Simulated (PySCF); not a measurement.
Structure problem from calculated spectra and properties.

Formula: C5H10O2Si.

| Property | Result |
| --- | --- |
| Dipole | 1.77 D [CAM-B3LYP/def2-SVPD] |
| 13C NMR | chemical shifts (computed TMS as zero) by class: 157.4 (1 C), 112.7 (1 C), 76.8 (1 C), 40.9 (2 C) ppm [GIAO PBE0/pcSseg-1] |
| Rotational structure | rotational constants A, B, C: 4.106, 1.051, 0.992 GHz [GFN2-xTB] |
| UV, strongest line | among the 8 lowest singlet transitions: S4 at 7.16 eV (173 nm, f = 0.391) [TDDFT CAM-B3LYP/def2-SVPD] |
| NMR, other nuclei | isotropic shieldings of nuclei other than C and H, by class: 252 (1 O), 297 (1 O), 353 (1 Si) ppm [GIAO PBE0/pcSseg-1] |
| Triplet | lowest triplet excitation (Tamm–Dancoff): 4.49 eV [TDA CAM-B3LYP/def2-SVPD] |
| 1H NMR | chemical shifts (computed TMS as zero) by class: 6.34 (1 H), 5.37 (1 H), 5.28 (1 H), 5.20 (1 H), 2.02 (1 H), 1.71 (2 H), 1.48 (2 H), 0.68 (1 H) ppm [GIAO PBE0/pcSseg-1] |

The electronic properties come from PySCF, for the isolated species, density fitting. Levels stand in brackets. Isolated species at its GFN2-xTB geometry (one conformer only). Each NMR value is the plain mean over a class of atoms that symmetry, rotation or inversion makes alike.

Task: Propose a structure and show how it fits.

Result: Numbering: `[CH2:1]=[CH:2][C@:3]1([OH:4])[CH2:5][Si@@H:6]([OH:7])[CH2:8]1`. Its formula, C5H10O2Si, gives 2 degrees of unsaturation: 1 ring and 1 π bond in the structure found. 5 carbons fall into 4 classes; from least to most shielded: alkene CH carbon [C2] (157.4 ppm), terminal =CH2 carbon [C1] (112.7 ppm), carbinol carbon (C–OH) [C3] (76.8 ppm), ring sp3 carbon bound to silicon [C5/C8] (40.9 ppm, 2 C, up to 3.7 ppm apart in this geometry). Hydrogen classes from least to most shielded: 1 H on an alkene CH carbon, C2 (6.34 ppm), 1 H on a terminal =CH2 carbon, C1 (5.37 ppm), 1 H on an oxygen-bound silicon, Si6 (5.28 ppm), 1 H on a terminal =CH2 carbon, C1 (5.20 ppm), 1 H on a silanol oxygen, O7 (2.02 ppm), 2 H on 2 like atoms (sp3 carbon bound to silicon), C5/C8 (1.71 ppm), 2 H on 2 like atoms (sp3 carbon bound to silicon), C5/C8 (1.48 ppm), 1 H on an alcohol oxygen, O4 (0.68 ppm). The other shieldings belong to: 252 ppm, alcohol oxygen [O4]; 297 ppm, silanol oxygen [O7]; 353 ppm, oxygen-bound silicon [Si6]. The optimised geometry has point group C1 and is an asymmetric top. Structure: `[C@]1(C[Si@H](O)C1)(C=C)O`. Computed isomers that give other values at the same levels: `C[SiH](C)CC(=O)C=O` (rotational constant A: 2.358 GHz; this holds for the one conformer computed); `C=C1O[SiH2]CC[C@H]1O` (13C chemical shifts (computed TMS as zero) by class: 168.1 (1 C), 91.7 (1 C), 74.3 (1 C), 30.6 (1 C), 6.1 (1 C) ppm); `C=CCCC(=O)O[SiH3]` (13C chemical shifts (computed TMS as zero) by class: 179.9 (1 C), 147.7 (1 C), 122.8 (1 C), 40.4 (1 C), 38.2 (1 C) ppm). The assignments are read from this structure; whether some other isomer fits the data as well wasn't checked.

Conformer computed: `[CH2:1]=[CH:2][C@:3]1([OH:4])[CH2:5][Si@@H:6]([OH:7])[CH2:8]1`: C1–C2–C3–O4 -7°, H–O4–C3–C2 -55°, H–O7–Si6–C5 48°.

Wall-clock times with 18 atoms in the input: PBE0/pcSseg-1 NMR shielding (3 runs), 41 s to 2 min each; TDDFT CAM-B3LYP/def2-SVPD (2 runs), 77 s to 2.2 min each. They ran on one thread of various Arm Neoverse and Intel Xeon processors. The times give a sense of scale, and aren't a controlled comparison. The hosts were shared with other jobs.
